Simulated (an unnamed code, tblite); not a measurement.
Cost and result up the ladder for NiI2(NCMe)2 (C₄H₆I₂N₂Ni) (15 atoms). The state is a triplet with charge 0. Geometry: r2SCAN-D4/def2-SVP.

```xyz
15

Ni    0.405   -1.095    1.197
I    -1.487   -2.698    1.687
I     2.747   -0.733    2.076
N    -0.424    0.647    1.369
C    -0.920    1.654    1.657
C    -1.539    2.904    2.039
H    -1.207    3.186    3.050
H    -2.634    2.797    2.038
H    -1.253    3.700    1.336
N     0.650   -1.253   -0.718
C     0.867   -1.504   -1.828
C     1.145   -1.835   -3.208
H     1.011   -2.916   -3.363
H     2.181   -1.562   -3.459
H     0.457   -1.292   -3.873
```

The unnamed code on 2 threads of AMD EPYC 7R13 on a shared host and a share (18 GiB) of an NVIDIA H100 80GB HBM3; xTB runs through tblite. Times are rough, summed over both states, and most runs start from the orbitals of an earlier one. CAM-B3LYP-D4/def2-TZVP serves as the yardstick here, not as an exact answer. The other state is a quartet, and no other spin of it was run.

In the def2 sets I takes a core potential; there is no spin–orbit coupling. The xTB rows come from tblite. The order of the spin states hangs on the level: the singlet lies 0.50 eV below the triplet at PBE-D4/def2-TZVP, but 0.01 eV above it at r2SCAN-D4/def2-TZVP.

Raw xTB energies of ions are shifted by several eV, and xTB has no spin-polarisation term.

```tsv
level	functions	wall time	vertical IE (eV)	difference from CAM-B3LYP-D4/def2-TZVP (eV)
GFN2-xTB	57	–	12.68	4.96
GFN1-xTB	63	–	12.26	4.54
PBE-D4/def2-TZVP (with forces)	367	21 s	7.06	-0.66
r2SCAN-D4/def2-TZVP	367	24 s	7.30	-0.42
CAM-B3LYP-D4/def2-TZVP	367	29 s	7.72	0.00
B97M-V/def2-TZVP	367	33 s	7.19	-0.53
PBE0-D4/def2-TZVP	367	34 s	7.52	-0.20
BHLYP-D4/def2-TZVP (with forces)	367	49 s	7.69	-0.03
```
